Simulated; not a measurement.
Consider the substitution at a C–C bond: `C[CH2][Zn][CH2]C` + `CB(N)O` → `COB(C)N` + `C[CH2][Zn][CH3]`.

Isolated molecules relaxed with PBE0-D4/def2-TZVP; ΔE leaves out vibrations. CBS: MP2 limit from def2 TZ/QZ plus the TZ coupled-cluster correction, frozen cores. This one scheme is used for every species. Functionals use def2-TZVPP. B3LYP here is the variant with VWN-RPA as its local correlation; programs differ in this. Scalar relativity is left out up to krypton. One conformer a species, not always the lowest.

| level | ΔE (kJ/mol) | difference from CCSD(T)/CBS |
| --- | --- | --- |
| PBE-D4 | 34.1 | -1.9 |
| r2SCAN-D4 | 32.5 | -3.5 |
| PBE0-D4 | 34.9 | -1.1 |
| B3LYP-D4 | 29.5 | -6.5 |
| ωB97X-V | 30.2 | -5.8 |
| ωB97M-V | 32.3 | -3.7 |
| B2PLYP | 32.7 | -3.3 |
| PBE0 | 35.6 | -0.4 |
| B3LYP | 30.6 | -5.4 |
| HF/def2-TZVPP | 26.7 | -9.3 |
| SCS-MP2/def2-TZVPP | 35.1 | -0.9 |
| CCSD/def2-TZVPP | 34.0 | -2.0 |
| CCSD(T)/def2-TZVPP | 34.3 | -1.7 |
| HF/def2-QZVPP | 26.3 | -9.7 |
| MP2/def2-QZVPP | 39.5 | 3.5 |
| HF/CBS(def2) | 26.3 | -9.7 |
| CCSD(T)/CBS | 36.0 | 0 |

Largest T1 diagnostic among the species: 0.013.

In def2-TZVPP, CCSD(T) changes the Hartree–Fock value by +7.6 kJ/mol (the triples alone add +0.3 kJ/mol) and MP2 changes it by +11.9 kJ/mol.

CCSD(T)/CBS has its own doubt, a few kJ/mol, so smaller differences from it don't rank the levels.

Wall-clock times of runs on species here (10 to 15 atoms): PBE-D4/def2-TZVPP single point (4 runs), 2 to 7.5 s each on 2 threads, plus one NVIDIA H100 GPU for one of the runs; PBE0-D4/def2-TZVP vibrational analysis (3 runs), 99 s to 2.7 min each on 2 threads, plus one NVIDIA H100 GPU for 2 of the runs. The processor was AMD EPYC 7R13 (where recorded). Some hosts and some GPUs were shared, and the program was a development build.
